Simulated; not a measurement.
W(CtBu)Me3 (C8H18W). The state is a triplet with charge 0. Geometry PBE-D4/def2-SVP, that of the neutral singlet; atoms count from 1.

| atom | x (Å) | y (Å) | z (Å) |
| --- | --- | --- | --- |
| W1 | -0.412 | 1.624 | 0.115 |
| C2 | 0.021 | -0.087 | -0.006 |
| C3 | 0.392 | -1.528 | -0.110 |
| C4 | -0.788 | -2.315 | -0.724 |
| C5 | 1.639 | -1.668 | -1.013 |
| C6 | 0.706 | -2.075 | 1.302 |
| H7 | -1.696 | -2.223 | -0.094 |
| H8 | -0.533 | -3.393 | -0.811 |
| H9 | -1.034 | -1.934 | -1.736 |
| H10 | 1.935 | -2.735 | -1.104 |
| H11 | 2.497 | -1.105 | -0.592 |
| H12 | 1.437 | -1.276 | -2.030 |
| H13 | -0.175 | -1.978 | 1.968 |
| H14 | 1.547 | -1.519 | 1.763 |
| H15 | 0.986 | -3.149 | 1.249 |
| C16 | -1.997 | 1.584 | 1.519 |
| H17 | -2.365 | 2.622 | 1.707 |
| H18 | -1.683 | 1.135 | 2.486 |
| H19 | -2.846 | 0.971 | 1.141 |
| C20 | -0.972 | 2.084 | -1.875 |
| H21 | -1.265 | 3.160 | -1.948 |
| H22 | -1.834 | 1.459 | -2.199 |
| H23 | -0.146 | 1.890 | -2.593 |
| C24 | 1.394 | 2.493 | 0.796 |
| H25 | 2.240 | 2.294 | 0.102 |
| H26 | 1.685 | 2.074 | 1.785 |
| H27 | 1.269 | 3.598 | 0.901 |

In the def2 sets W takes a core potential; there is no spin–orbit coupling. At PBE0-D4/def2-TZVP a singlet of charge 0 lies 2.61 eV below the triplet at the same geometry.

Estimate the Mulliken populations from the PBE0/def2-TZVP orbitals of the program.


| atom | charge (e) | spin (α − β) | d electrons |
| --- | --- | --- | --- |
| W1 | 0.99 | 1.20 | 4.06 |
| C2 | -0.33 | 0.74 | – |
| C3 | 0.22 | -0.04 | – |
| C4 | -0.38 | 0.00 | – |
| C5 | -0.39 | 0.02 | – |
| C6 | -0.39 | 0.02 | – |
| H7 | 0.13 | 0.00 | – |
| H8 | 0.12 | 0.00 | – |
| H9 | 0.13 | 0.00 | – |
| H10 | 0.12 | 0.01 | – |
| H11 | 0.13 | 0.00 | – |
| H12 | 0.13 | 0.00 | – |
| H13 | 0.13 | 0.00 | – |
| H14 | 0.13 | 0.00 | – |
| H15 | 0.13 | 0.01 | – |
| C16 | -0.76 | 0.00 | – |
| H17 | 0.14 | 0.01 | – |
| H18 | 0.16 | 0.00 | – |
| H19 | 0.15 | 0.02 | – |
| C20 | -0.75 | -0.01 | – |
| H21 | 0.14 | 0.01 | – |
| H22 | 0.15 | 0.02 | – |
| H23 | 0.16 | 0.00 | – |
| C24 | -0.68 | -0.05 | – |
| H25 | 0.14 | 0.02 | – |
| H26 | 0.14 | 0.03 | – |
| H27 | 0.13 | 0.00 | – |
Mulliken values and Mayer orders depend strongly on the basis.

Where does the spin sit?

Summed by element: W 1.20, C 0.67, H 0.13, of 2 unpaired in all. Largest on single atoms: W1 1.20, C2 0.74, C24 -0.05.

And the Mayer bond orders between bonded heavy atoms (over 0.3)?

W1–C2 2.02 (1.77 Å); W1–C16 0.96 (2.12 Å); W1–C20 0.96 (2.12 Å); W1–C24 0.98 (2.12 Å); C2–C3 0.90 (1.49 Å); C3–C4 0.95 (1.55 Å); C3–C5 0.94 (1.55 Å); C3–C6 0.94 (1.55 Å).
